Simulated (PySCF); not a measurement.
CH8FNSi2, SMILES N[SiH2][SiH2]CF. Atoms are numbered in the order given.

```xyz
13

N     -1.3884     0.3088     1.3220
Si    -1.5210    -0.2926    -0.3044
Si     0.6029     0.0777    -1.2168
C      1.6946     0.5508     0.2772
F      1.5250    -0.4237     1.2708
H     -0.5867    -0.0075     1.8616
H     -2.2161     0.3813     1.9051
H     -2.5700     0.4942    -1.0198
H     -1.8977    -1.7371    -0.4574
H      0.6314     1.2171    -2.1847
H      1.1731    -1.1274    -1.8892
H      1.3767     1.5230     0.6914
H      2.7689     0.6126     0.0349
```
Charge 0, spin multiplicity 1.

The structure is a stationary point at ωB97X-D3(BJ)/def2-SVP. This is a generated structure with no PubChem entry under its InChIKey; it may be hypothetical. Other conformers were not sampled.

These are ωB97X/def2-TZVP in PySCF values and carry that method's errors.

ESP charges are fitted to the potential on shells at 1.4 to 2.0 van der Waals radii. Atomic charges (e):

```csv
atom,meta-Löwdin,Löwdin,ESP fit
N1,-0.74,-0.29,-0.95
Si2,0.54,0.08,(withheld)
Si3,0.37,0.20,0.15
C4,-0.13,-0.45,(withheld)
F5,-0.34,0.05,-0.21
H6,0.24,0.16,(withheld)
H7,0.23,0.15,(withheld)
H8,-0.11,-0.04,-0.10
H9,-0.13,-0.05,-0.13
H10,-0.09,-0.03,(withheld)
H11,-0.09,-0.03,(withheld)
H12,0.12,0.12,0.10
H13,0.12,0.12,0.11
```

Problem. Fill in the missing entries. (An estimate is asked for; the answer gives what the named calculation found.)

Solution. 
- Si2, ESP fit: 0.48
- C4, ESP fit: -0.05
- H6, ESP fit: 0.36
- H7, ESP fit: 0.39
- H10, ESP fit: -0.07
- H11, ESP fit: -0.06

Problem. Give the Mayer and Wiberg (Löwdin basis) orders of the bonds. (The exact figures need the calculation; the answer reports its results.)

Solution. 
```csv
bond,Mayer,Wiberg
N1–Si2,1.13,1.53
Si2–Si3,0.94,1.07
Si3–C4,0.94,1.15
C4–F5,0.91,1.60
N1–H6,0.91,0.94
N1–H7,0.92,0.96
Si2–H8,0.96,0.94
Si2–H9,0.93,0.94
Si3–H10,0.95,0.93
Si3–H11,0.96,0.93
C4–H12,0.95,0.90
C4–H13,0.96,0.91
```
